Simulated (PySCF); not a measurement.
C9H13S (charge +1).
Geometry (PBE0-D3(BJ)/def2-SVP, Å), atoms numbered from 1 in this order:
```
atom  x, y, z in Å
C1    -0.871   -1.914    0.706
C2    -1.003   -0.453    0.245
C3    -1.850    0.315    1.259
C4    -1.685   -0.388   -1.131
C5     0.401    0.133    0.114
C6     1.320   -0.449   -0.782
C7     2.628   -0.008   -0.982
C8     3.170    1.070   -0.307
S9     2.312    1.966    0.823
C10    0.797    1.231    0.866
H11   -1.874   -2.357    0.800
H12   -0.309   -2.533   -0.010
H13   -0.377   -1.984    1.686
H14   -1.424    0.275    2.274
H15   -2.849   -0.140    1.314
H16   -1.994    1.368    0.970
H17   -1.143   -0.960   -1.899
H18   -1.785    0.650   -1.482
H19   -2.694   -0.819   -1.058
H20    0.990   -1.311   -1.367
H21    3.262   -0.531   -1.703
H22    4.198    1.407   -0.471
H23    0.117    1.716    1.572
```

The closed-shell ground state was solved at several levels (PySCF, density fitting, gas phase, non-relativistic).

```
           level  basis functions  total energy (Eh)  HOMO (eV)  LUMO (eV)  gap (eV)
   PBE0/pcSseg-1              242          -748.0855     -12.77      -7.56      5.21
wB97X-D/pcSseg-1              242          -748.5236     -14.54      -5.90      8.64
```

**Question.** What might PBE0/def2-SVPD (311 basis functions) give for the same quantities?

**Answer.** Total energy -747.8014 Eh, HOMO -12.73 eV, LUMO -7.49 eV, gap 5.24 eV.

**Question.** Over all these levels, which gives the widest orbital gap and which the narrowest?

**Answer.** wB97X-D/pcSseg-1 (range-separated hybrid) has the widest, 8.64 eV, and PBE0/pcSseg-1 (global hybrid, 25 % exact exchange) the narrowest, 5.21 eV. The two share the basis. From the narrowest to the widest the HOMO moves by -1.77 eV and the LUMO by +1.66 eV.

The pairwise dispersion term of wB97X-D wasn't added to the energies; at a given geometry it leaves orbitals and properties as they are.

Wall time of the runs with 23 atoms in the input: wB97X-D/pcSseg-1 NMR shielding, 71 s; PBE0/pcSseg-1 NMR shielding, 76 s; TDDFT PBE0/def2-SVPD, 12 min. They ran on one thread of Arm Neoverse V1. This isn't a like-for-like benchmark. The hosts were shared with other jobs, which can slow a run.
